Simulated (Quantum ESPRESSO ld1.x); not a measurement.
All-electron atom: Yb+ in [Xe] 4f14 6s1 (the NIST ground configuration).

All-electron calculation, Dirac Kohn-Sham, LDA (Slater exchange, VWN5 correlation), spin-unpolarised, spherical densities, point nucleus; speed of light set to 411.108 atomic units (3 times the physical value, a model run). Program: ld1.x of Quantum ESPRESSO 7.5.

Energy parts (eV):
part                   energy
total                 -366120
kinetic                369664
electron-nucleus      -875043
Hartree                146704
exchange-correlation    -7444

Orbitals (lengths in bohr, moments of r in powers of bohr; <r^-3> diverges for s and p1/2; r(max) is where P^2 peaks):
orbital,occ.,eigenvalue (eV),<r^-3>,r(max),<r^2>
1s1/2,2,-57146.8,-,0.01416,0.0006168
2s1/2,2,-9314.28,-,0.07765,0.009685
2p1/2,2,-8904.85,-,0.06010,0.007152
2p3/2,4,-8805.31,12050,0.06076,0.007285
3s1/2,2,-2087.20,-,0.2149,0.06169
3p1/2,2,-1900.34,-,0.2026,0.05724
3p3/2,4,-1879.45,2546,0.2040,0.05796
3d3/2,4,-1533.14,443.6,0.1613,0.04546
3d5/2,6,-1527.80,436.8,0.1617,0.04567
4s1/2,2,-402.501,-,0.4868,0.3091
4p1/2,2,-326.602,-,0.4890,0.3232
4p3/2,4,-321.946,568.4,0.4920,0.3274
4d3/2,4,-185.874,84.22,0.4923,0.3667
4d5/2,6,-184.874,82.74,0.4933,0.3683
5s1/2,2,-53.1865,-,1.156,1.934
5p1/2,2,-33.3019,-,1.269,2.534
5p3/2,4,-32.7494,67.43,1.278,2.576
4f5/2,6,-13.8782,13.08,0.4749,0.7549
4f7/2,8,-13.7199,13.00,0.4755,0.7597
6s1/2,1,-8.8435,-,3.280,15.82
5d3/2,0,-7.3260,3.055,1.912,8.669
5d5/2,0,-7.2907,2.986,1.919,8.736
6p1/2,0,-5.7218,-,4.082,24.42
6p3/2,0,-5.6751,5.727,4.110,24.72

The highest occupied level is 6s1/2 at -8.844 eV. The density falls to 0.001 e/bohr^3 at r = 4.41 bohr.

Cost: the run behind this took 0.92 s of wall time on one thread (processor not recorded).
